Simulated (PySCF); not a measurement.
# Finite-field polarisability of Mg²⁺ (magnesium, charge +2)

[Ne], closed-shell 1S. All numbers are calculated (PySCF 2.14, no relativity, point nucleus, in def2-QZVPPD (9s5p5d2f, 63 functions)). Frozen: 1s2. Energy changes in a uniform field (μhartree):

| axis | F (au) | HF | MP2 | CCSD | CCSD(T) |
| --- | --- | --- | --- | --- | --- |
| x | 0.021 | -101.907 | -105.668 | -105.534 | -105.802 |
| x | 0.042 | -407.668 | -422.720 | -422.184 | -423.255 |

Task: Derive α along x at CCSD(T) from the two fields.

Result: With ΔE = −αF²/2 − γF⁴/24, α = −(16 ΔE(F) − ΔE(2F))/(6F²) = 0.4798 bohr³.

Task: And the mean polarisability at each level?

Result: HF 0.4621, MP2 0.4792, CCSD 0.4786, CCSD(T) 0.4798 bohr³.
